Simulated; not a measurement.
Program: an electronic-structure code.

input.yaml

```yaml
crystal:
  periodic: [false, false, false]
  atoms:
    - { symbol: Al, position_ang: [-0.010047, 0.10969, 0.386883] }
    - { symbol: "N", position_ang: [0.071301, -0.442213, 2.073296] }
    - { symbol: H, position_ang: [-0.707507, -0.815447, 2.574289] }
    - { symbol: H, position_ang: [0.922521, -0.701074, 2.527103] }
    - { symbol: F, position_ang: [1.375426, 0.153148, -0.49607] }
    - { symbol: F, position_ang: [-1.431877, -0.054998, -0.430335] }
    - { symbol: S, position_ang: [-0.311631, 2.69923, 0.593811] }
    - { symbol: H, position_ang: [-1.618345, 2.756686, 0.377061] }
    - { symbol: H, position_ang: [-0.401242, 2.812278, 1.910762] }
basis:
  gaussian: { orbitals: "6-31G*" }
hamiltonian:
  xc: hf
neb:
  order_check: false
  images: 2
  f_tol: 0.03
  max_iterations: 8
  climbing: false
  final_atoms:
    - { symbol: Al, position: [-0.11337526, 0.64528258, 0.19353524] }
    - { symbol: "N", position: [0.02008437, 0.16850852, 2.17317058] }
    - { symbol: H, position: [-0.7487834, -0.42264199, 2.44175603] }
    - { symbol: H, position: [0.87392414, -0.33834596, 2.33783645] }
    - { symbol: F, position: [1.35939065, 0.06481988, -0.2717031] }
    - { symbol: F, position: [-1.43555563, -0.26414975, -0.19528608] }
    - { symbol: S, position: [-0.37868542, 2.84697824, 0.09213868] }
    - { symbol: H, position: [-1.70436002, 2.83710741, -0.02241646] }
    - { symbol: H, position: [0.01595959, 0.97974106, 2.76776866] }
  initial_path: idpp
```

Command:

```bash
$ dft run input.yaml --threads 1 --pin off --max-ram 2048MiB --backend cpu --events-out ev --progress --plain --runs-dir out
```

What happens when this is run?

The input was rejected before any iteration.

```
Error: 9 input errors — fix all and re-run
  1. invalid value for `neb.final_atoms`: atom 0 takes position alone, and under basis.gaussian position_ang alone
  2. invalid value for `neb.final_atoms`: atom 1 takes position alone, and under basis.gaussian position_ang alone
  3. invalid value for `neb.final_atoms`: atom 2 takes position alone, and under basis.gaussian position_ang alone
  4. invalid value for `neb.final_atoms`: atom 3 takes position alone, and under basis.gaussian position_ang alone
  5. invalid value for `neb.final_atoms`: atom 4 takes position alone, and under basis.gaussian position_ang alone
  6. invalid value for `neb.final_atoms`: atom 5 takes position alone, and under basis.gaussian position_ang alone
  7. invalid value for `neb.final_atoms`: atom 6 takes position alone, and under basis.gaussian position_ang alone
  8. invalid value for `neb.final_atoms`: atom 7 takes position alone, and under basis.gaussian position_ang alone
  9. invalid value for `neb.final_atoms`: atom 8 takes position alone, and under basis.gaussian position_ang alone
```

Run time: the run behind this (9 atoms in its input) lasted 0.03 s of wall time on one thread of Arm Neoverse N1. The host was shared, and the program was a development build.
